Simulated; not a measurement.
Charge is removed step by step from the 6d down level of Fl, starting from [Rn] 5f14 6d(up 5, down 5) 7s2 7p2. Method: scalar-relativistic Kohn-Sham, PBE, spin-polarised, spherical densities, point nucleus; open shells are filled with parallel spins first (spin-orbit coupling, left out, can overturn this in heavy ions); computed with a radial shooting solver on a logarithmic mesh with Libxc functionals.

| removed (e) | E - E(0) (eV) | eigenvalue (eV) | E minus straight line (eV) |
|---|---|---|---|
| 0 | 0.000 | -16.841 | 0.000 |
| 0.1 | 1.732 | -17.802 | -0.460 |
| 0.2 | 3.560 | -18.786 | -0.822 |
| 0.3 | 5.489 | -19.790 | -1.086 |
| 0.4 | 7.518 | -20.813 | -1.247 |
| 0.5 | 9.651 | -21.853 | -1.306 |
| 0.6 | 11.888 | -22.909 | -1.260 |
| 0.7 | 14.231 | -23.980 | -1.108 |
| 0.8 | 16.683 | -25.065 | -0.848 |
| 0.9 | 19.243 | -26.164 | -0.479 |
| 1 | 21.914 | -27.275 | 0.000 |

Removing the whole electron costs 21.914 eV by Delta-SCF, against 16.841 eV from minus the eigenvalue at the starting occupation. Slater's transition state (half an electron removed) gives 21.853 eV. Integrating minus the eigenvalue over the occupation (Janak's theorem) gives 21.920 eV. In this scalar-relativistic scheme the density is built from large components alone, so the theorem holds only approximately. The mean slope of the eigenvalue, de/dn, is 10.4 eV per electron.

Run times: 11 timed runs behind this needed 0.42 to 0.43 s of wall time each (median 0.42 s), on one thread (processor not recorded).
